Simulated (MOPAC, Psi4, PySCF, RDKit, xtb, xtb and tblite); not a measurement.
Two geometries of SMILES COc1ccc([SeH])s1 (C5H6OSSe), relaxed at GFN2-xTB with one dihedral held; other torsions can differ between them too.

Structure A

```
14

C      2.4325     0.9945    -0.1957
O      1.9126    -0.2815     0.0978
C      0.5775    -0.4021     0.1350
C     -0.1030    -1.5533     0.4032
C     -1.5012    -1.3844     0.3484
C     -1.8806    -0.1198     0.0222
Se    -3.6555     0.5539    -0.0285
S     -0.4993     0.9288    -0.1774
H      3.5153     0.8961    -0.1598
H      2.1018     1.7333     0.5418
H      2.1227     1.3255    -1.1925
H      0.3878    -2.4831     0.6200
H     -2.2066    -2.1762     0.5287
H     -3.5715     1.0844    -1.3780
```

Structure B

```
14

C      2.4430     0.9964    -0.1767
O      1.9345    -0.2861     0.1058
C      0.5980    -0.4187     0.1306
C     -0.0774    -1.5748     0.3789
C     -1.4791    -1.4086     0.3487
C     -1.8575    -0.1330     0.0723
Se    -3.6126     0.5837    -0.0739
S     -0.4889     0.9133    -0.1614
H      3.5268     0.9042    -0.1556
H      2.1179     1.7233     0.5751
H      2.1188     1.3397    -1.1648
H      0.4154    -2.5075     0.5780
H     -2.1779    -2.2073     0.5245
H     -4.2181    -0.7129    -0.2958
```

**Question.** Which is lower in energy at the level PBE0-D3(BJ)/def2-SVP // GFN2-xTB in Psi4, and by how much?

**Answer.** A is lower, by 11.57 kJ/mol (dihedral S8–C6–Se7–H14: 60° in A, 160° in B).

E(B) − E(A) in kJ/mol at the other levels, on the same two geometries: GFN2-xTB (xtb and tblite) 0.38; PBE0/def2-SVP // GFN2-xTB (Psi4) 11.58; PBE/def2-SVP // GFN2-xTB (Psi4) 11.20; PBE-D3(BJ)/def2-SVP // GFN2-xTB (Psi4) 11.15; UFF // GFN2-xTB (RDKit) 16.46; PM6, restricted, heats of formation // GFN2-xTB (MOPAC) 2.44; PM7, restricted, heats of formation // GFN2-xTB (MOPAC) 4.84; GFN1-xTB // GFN2-xTB (xtb) -3.59; restricted B3LYP/6-31G*, spherical d, density fitting // GFN2-xTB (PySCF) 12.80; restricted Hartree-Fock/6-31G*, spherical d, density fitting // GFN2-xTB (PySCF) 14.45; restricted LDA (SVWN5)/6-31G*, spherical d, density fitting // GFN2-xTB (PySCF) 12.75; restricted B3LYP/LANL2DZ, with its core potentials past Ne // GFN2-xTB (PySCF) 11.96.
